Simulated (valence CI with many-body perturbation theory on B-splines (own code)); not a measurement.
## Ladder of approximations for Lr XXXIII

Calculated by configuration interaction combined with many-body perturbation theory (CI+MBPT): three valence electrons over a frozen Dirac-Fock core [Xe] 4f14, radial functions for each j: 9 s, 9 p, 10 d, 8 f, 5 g, 3 h, 1 i, with the one-electron correlation potential Σ1, the two-electron term Σ2, the three-electron term Σ3, Breit, model QED; selected CI, second order for the rest (own B-spline code, finite nucleus).

No measured spectrum was set against this ion. As an estimate, large intervals hold to a few tenths of a per cent, small ones and those within an open d or f shell to about a per cent. Only levels of the ground parity were solved; by the run's estimate the other parity begins above the list, which can be wrong where configurations are misplaced.

Each rung adds one term. CI alone is the Dirac-Coulomb CI over the frozen core; QED comes last and gives the full result, which names the levels. Energies are above (5d3/2^3) J=3/2 on the same rung, in eV.

Levels are named by their leading jj configuration (3d3/2^4 stands for four electrons in 3d with j = 3/2), which in mixed levels can hold well under half, so a name can repeat and another be missing. Letters in brackets count levels of one name in rising energy.

| Level | CI alone | + Σ1 | + Σ2 | + Σ3 | + Breit | Full |
| --- | --- | --- | --- | --- | --- | --- |
| (5d3/2^2 5d5/2) J=5/2 [a] | 21.198 | 21.405 | 21.469 | 21.479 | 21.138 | 21.192 |
| (5d3/2^2 5d5/2) J=3/2 | 22.720 | 22.925 | 22.936 | 22.965 | 22.635 | 22.689 |
| (5d3/2^2 5d5/2) J=7/2 | 24.368 | 24.580 | 24.477 | 24.464 | 24.096 | 24.151 |
| (5d3/2^2 5d5/2) J=9/2 | 24.482 | 24.692 | 24.504 | 24.508 | 24.130 | 24.184 |
| (5d3/2^2 5d5/2) J=1/2 | 24.272 | 24.478 | 24.463 | 24.488 | 24.152 | 24.206 |
| (5d3/2^2 5d5/2) J=5/2 [b] | 30.804 | 31.019 | 30.860 | 30.823 | 30.480 | 30.536 |
| (5d3/2 5d5/2^2) J=7/2 [a] | 44.916 | 45.328 | 45.455 | 45.461 | 44.778 | 44.887 |
| (5d3/2 5d5/2^2) J=9/2 | 46.503 | 46.920 | 46.928 | 46.940 | 46.231 | 46.340 |
| (5d3/2 5d5/2^2) J=3/2 [a] | 47.372 | 47.785 | 47.975 | 47.965 | 47.300 | 47.409 |
| (5d3/2 5d5/2^2) J=1/2 | 48.196 | 48.609 | 48.762 | 48.779 | 48.108 | 48.217 |
| (5d3/2 5d5/2^2) J=5/2 [a] | 48.619 | 49.030 | 49.009 | 48.975 | 48.308 | 48.416 |
| (5d3/2 5d5/2^2) J=11/2 | 49.385 | 49.804 | 49.598 | 49.597 | 48.869 | 48.978 |
| (5d3/2 5d5/2^2) J=5/2 [b] | 51.296 | 51.715 | 51.673 | 51.630 | 50.944 | 51.054 |
| (5d3/2 5d5/2^2) J=7/2 [b] | 51.510 | 51.926 | 51.777 | 51.745 | 51.051 | 51.159 |
| (5d3/2 5d5/2^2) J=3/2 [b] | 56.633 | 57.052 | 57.189 | 57.123 | 56.458 | 56.568 |
| (5d5/2^3) J=9/2 | 70.050 | 70.671 | 70.861 | 70.853 | 69.819 | 69.983 |
| (5d5/2^3) J=3/2 | 73.427 | 74.046 | 74.265 | 74.231 | 73.230 | 73.393 |
| (5d5/2^3) J=5/2 | 76.174 | 76.791 | 77.146 | 77.076 | 76.081 | 76.243 |

Task: How does the ionisation energy move along the ladder, and which term matters most?

Result: CI alone 1019.6, + Σ1 1022.1, + Σ2 1023.3, + Σ3 1023.3, + Breit 1022.5, + QED 1022.6 eV. The largest step is Σ1, 2.5 eV. NIST lists 1020 ± 4 eV (theoretical).

The run behind this took 78 s on one thread of Arm Neoverse V1. The host was shared, so the time is rough.
